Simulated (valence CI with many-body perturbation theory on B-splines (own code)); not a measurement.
# E1 transitions of Rg LXXVIII

Level of theory: relativistic CI+MBPT: six valence electrons over a frozen Dirac-Fock core [Ar] 3d10, a basis of 9 s, 9 p, 8 d, 6 f, 3 g, 1 h functions for each j, with the one-electron correlation potential Σ1 (screened to all orders), the two-electron term Σ2, the three-electron term Σ3, Breit, model QED; selected single and double excitations, second order for the rest, scaled by the run's own slope (own B-spline code, finite nucleus).

No measured spectrum was set against this ion. As an estimate, large intervals hold to a few tenths of a per cent, small ones and those within an open d or f shell to about a per cent. Among the levels kept, up to 740 cm⁻¹ of a level comes from second order outside the variational space, and about a tenth of that is noise between levels of different J, which matters for small intervals. The start configuration was taken from a lighter ion of the sequence.

Lines 151 to 184 of 184 in falling wavelength, among levels below 1188.8 eV, chosen from the strongest by gf and those to the six lowest levels. Wavelengths and rates use the calculated energies. Electric multipoles are in the length gauge with retardation, E1 and E2 with the static RPA response of the core. Weak lines are less certain than strong ones. Lines between different terms over intervals too small for the method are left out, as are lines whose strength nearly cancels. The highest levels of a list are the least certain.

Levels are named by their leading jj configuration (3d3/2^4 stands for four electrons in 3d with j = 3/2), which in mixed levels can hold well under half, so a name can repeat and another be missing.

```
λ vac (nm)                           Upper                           Lower   A (s⁻¹)  log gf  Branch %
     2.271  (4s^2 4p1/2^2 4p3/2 4f7/2) J=3  (4s^2 4p1/2^2 4p3/2 4d3/2) J=3  3.00e+09   -2.79       0.4
     2.263  (4s^2 4p1/2^2 4p3/2 4f7/2) J=4  (4s^2 4p1/2^2 4p3/2 4d3/2) J=3  2.03e+11   -0.85      26.4
     2.241  (4s^2 4p1/2^2 4d3/2 4f7/2) J=3      (4s^2 4p1/2^2 4d3/2^2) J=2  8.49e+09   -2.35       1.1
     2.240  (4s^2 4p1/2^2 4p3/2 4f7/2) J=3  (4s^2 4p1/2^2 4p3/2 4d3/2) J=2  9.66e+09   -2.29       1.2
     2.215  (4s^2 4p1/2^2 4p3/2 4f7/2) J=2  (4s^2 4p1/2^2 4p3/2 4d3/2) J=3  3.86e+09   -2.85       0.5
     2.214  (4s^2 4p1/2^2 4p3/2 4f7/2) J=2  (4s^2 4p1/2^2 4p3/2 4d3/2) J=1  7.74e+09   -2.55       1.0
     2.198  (4s^2 4p1/2 4p3/2^2 4d3/2) J=1      (4s^2 4p1/2^2 4d3/2^2) J=0  2.09e+09   -3.34       0.1
     2.186  (4s^2 4p1/2^2 4p3/2 4f7/2) J=2  (4s^2 4p1/2^2 4p3/2 4d3/2) J=2  2.81e+09   -3.00       0.4
     2.135  (4s^2 4p1/2 4p3/2^2 4d3/2) J=2      (4s^2 4p1/2^2 4d3/2^2) J=2  3.27e+09   -2.95       8.2
     2.110  (4s^2 4p1/2 4p3/2^2 4d3/2) J=3      (4s^2 4p1/2^2 4d3/2^2) J=2  2.03e+10   -2.02       3.3
     2.110        (4s^2 4p1/2 4p3/2^3) J=1  (4s^2 4p1/2^2 4p3/2 4d3/2) J=1  4.91e+09   -3.01      26.2
     2.103        (4s^2 4p1/2 4p3/2^3) J=1  (4s^2 4p1/2^2 4p3/2 4d3/2) J=0  5.24e+09   -2.98      28.0
     2.084        (4s^2 4p1/2 4p3/2^3) J=2  (4s^2 4p1/2^2 4p3/2 4d3/2) J=3  1.04e+09   -3.47       2.1
     2.084        (4s^2 4p1/2 4p3/2^3) J=1  (4s^2 4p1/2^2 4p3/2 4d3/2) J=2  4.56e+08   -4.05       2.4
     2.083        (4s^2 4p1/2 4p3/2^3) J=2  (4s^2 4p1/2^2 4p3/2 4d3/2) J=1  2.76e+10   -2.05      57.1
     2.058        (4s^2 4p1/2 4p3/2^3) J=2  (4s^2 4p1/2^2 4p3/2 4d3/2) J=2  1.33e+10   -2.37      27.6
     1.921      (4s^2 4p1/2^2 4d5/2^2) J=4  (4s^2 4p1/2^2 4p3/2 4d3/2) J=3  9.49e+08   -3.33       0.0
     1.908      (4s^2 4p1/2^2 4d5/2^2) J=2  (4s^2 4p1/2^2 4p3/2 4d3/2) J=3  2.46e+09   -3.17       0.1
     1.907      (4s^2 4p1/2^2 4d5/2^2) J=2  (4s^2 4p1/2^2 4p3/2 4d3/2) J=1  3.66e+08   -4.00       0.0
     1.886      (4s^2 4p1/2^2 4d5/2^2) J=2  (4s^2 4p1/2^2 4p3/2 4d3/2) J=2  1.16e+09   -3.51       0.0
     1.863      (4s^2 4p1/2^2 4d5/2^2) J=0  (4s^2 4p1/2^2 4p3/2 4d3/2) J=1  1.17e+09   -4.22       0.0
     1.142  (4s^2 4p1/2^2 4d3/2 4f5/2) J=2      (4s^2 4p1/2^2 4p3/2^2) J=2  2.33e+09   -3.64       0.2
     1.134  (4s^2 4p1/2^2 4d3/2 4f5/2) J=1      (4s^2 4p1/2^2 4p3/2^2) J=0  2.36e+10   -2.86       1.2
     1.129  (4s^2 4p1/2^2 4d3/2 4f5/2) J=3      (4s^2 4p1/2^2 4p3/2^2) J=2  3.21e+10   -2.37       1.1
     1.120        (4s 4p1/2^2 4p3/2^3) J=2      (4s^2 4p1/2^2 4p3/2^2) J=2  1.32e+13    0.09      99.3
     1.118  (4s^2 4p1/2^2 4d3/2 4f5/2) J=1      (4s^2 4p1/2^2 4p3/2^2) J=2  1.90e+08   -4.97       0.0
     1.115        (4s 4p1/2^2 4p3/2^3) J=1      (4s^2 4p1/2^2 4p3/2^2) J=0  7.60e+12   -0.37      30.3
     1.099        (4s 4p1/2^2 4p3/2^3) J=1      (4s^2 4p1/2^2 4p3/2^2) J=2  1.73e+13   -0.03      69.1
     1.079  (4s^2 4p1/2^2 4d3/2 4f7/2) J=3      (4s^2 4p1/2^2 4p3/2^2) J=2  4.20e+08   -4.29       0.1
     1.073  (4s^2 4p1/2^2 4d3/2 4f7/2) J=2      (4s^2 4p1/2^2 4p3/2^2) J=2  5.03e+07   -5.36       0.0
     1.068  (4s^2 4p1/2 4p3/2^2 4d3/2) J=1      (4s^2 4p1/2^2 4p3/2^2) J=0  7.15e+11   -1.44      30.6
     1.054  (4s^2 4p1/2 4p3/2^2 4d3/2) J=2      (4s^2 4p1/2^2 4p3/2^2) J=2  6.77e+09   -3.25      16.9
     1.054  (4s^2 4p1/2 4p3/2^2 4d3/2) J=1      (4s^2 4p1/2^2 4p3/2^2) J=2  1.55e+12   -1.11      66.2
     1.048  (4s^2 4p1/2 4p3/2^2 4d3/2) J=3      (4s^2 4p1/2^2 4p3/2^2) J=2  5.67e+11   -1.18      91.6
```

The run behind this took 12 min of wall time on one thread of Intel Xeon at 2.3 GHz. The host was shared with other jobs, which can slow a run.
